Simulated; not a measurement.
The Ge1–H3 bond of FGeH3 (SMILES [F][GeH3]) is stretched (multiplicity 1, the rest rigid).
Geometry at rest (charge 0, multiplicity 1):
```xyz
5

Ge    -0.300     0.123    -0.058
F      1.298    -0.530     0.250
H     -0.942    -0.798    -1.104
H     -0.085     1.549    -0.581
H     -1.039     0.093     1.287
```

Cores are frozen in the correlated methods. Filled d and f shells under p-block atoms count as core.

The values were computed with an electronic-structure code. Each number belongs to the level named beside it.

FIC-MRCISD+Q on CASSCF(2,2)/cc-pVTZ, total energies (hartree):

| R (Å) | CASSCF | MRCISD | weight c² of the reference |
|---|---|---|---|
| 1.534 | -2176.670674 | -2177.030786 | 0.91835 |
| 2.685 | -2176.575578 | -2176.926286 | 0.91879 |
| 4.910 | -2176.542380 | -2176.889748 | 0.91991 |

### Question
Add the Davidson correction (E_MRCISD − E_CASSCF)(1 − c²)/c² and give the energies above the first point at the three levels.

### Answer

Corrections (hartree): -0.032017, -0.030998, -0.030242. Above the first point (kcal/mol):
- R = 2.685 Å: CASSCF 59.7, MRCISD 65.6, with the correction 66.2
- R = 4.910 Å: CASSCF 80.5, MRCISD 88.5, with the correction 89.6
